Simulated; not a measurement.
Computed with an electronic-structure code on PBE0-D4/def2-TZVP structures; ΔE is electronic, products minus reactants. CBS: MP2 limit from def2 TZ/QZ plus the TZ coupled-cluster correction, frozen cores. This one scheme is used for every species. Functionals use def2-TZVPP. B3LYP here is the variant with VWN-RPA as its local correlation; programs differ in this. HSE06 is defined as in plane-wave codes. For Se outer-core shells are correlated without core-valence functions, which leaves a few kJ/mol of doubt a bond. Scalar relativity is left out up to krypton. One conformer a species, not always the lowest.

Consider the formal exchange of groups at the Si–Se bond: `[SeH][SiH]1BO1` + `O=CO` → `B1O[SiH2]1` + `O=C(O)[SeH]`.

**Question.** Is it downhill or uphill in electronic energy at CCSD(T)/CBS, and by how much? (An estimate is asked.)

**Answer.** The calculation gave: Uphill: ΔE = +97.9 kJ/mol.

**Question.** What do these levels give: revPBE-D4, B97M-V, B2PLYP, BLYP, B3LYP, HSE06, CCSD/def2-SVP, HF/def2-TZVPP, MP2/def2-TZVPP, CCSD/def2-TZVPP, HF/CBS(def2), CCSD/CBS(def2)? (Estimate.)

**Answer.** Computed: revPBE-D4 85.9, B97M-V 88.8, B2PLYP 91.7, BLYP 82.9, B3LYP 88.7, HSE06 94.3, CCSD/def2-SVP 93.4, HF/def2-TZVPP 101.3, MP2/def2-TZVPP 95.8, CCSD/def2-TZVPP 95.6, HF/CBS(def2) 100.9, CCSD/CBS(def2) 99.8 kJ/mol.

Largest T1 diagnostic among the species: 0.017.

From PBE to PBE0 (25 % exact exchange), in def2-TZVPP and without D4, ΔE moves by +6.6 kJ/mol. In def2-TZVPP, CCSD(T) changes the Hartree–Fock value by −7.6 kJ/mol (the triples alone add −1.9 kJ/mol) and MP2 changes it by −5.5 kJ/mol. At CCSD(T), def2-SVP lies −7.0 kJ/mol from the extrapolated value and def2-TZVPP −4.2 kJ/mol.

Wall times of runs on species here (5 to 7 atoms): revPBE-D4/def2-TZVPP single point (4 runs), 1.1 to 2.2 s each; PBE0-D4/def2-TZVPP single point (4 runs), 1.5 to 3.2 s each; PBE0-D4/def2-TZVP relaxation (4 runs), 11 to 39 s each; PBE0-D4/def2-TZVP vibrational analysis (4 runs), 34 s to 1.8 min each. They ran on 2 threads of various AMD EPYC, Arm Neoverse and Intel Xeon processors. The hosts were shared, so the times are rough. The program was a development build.
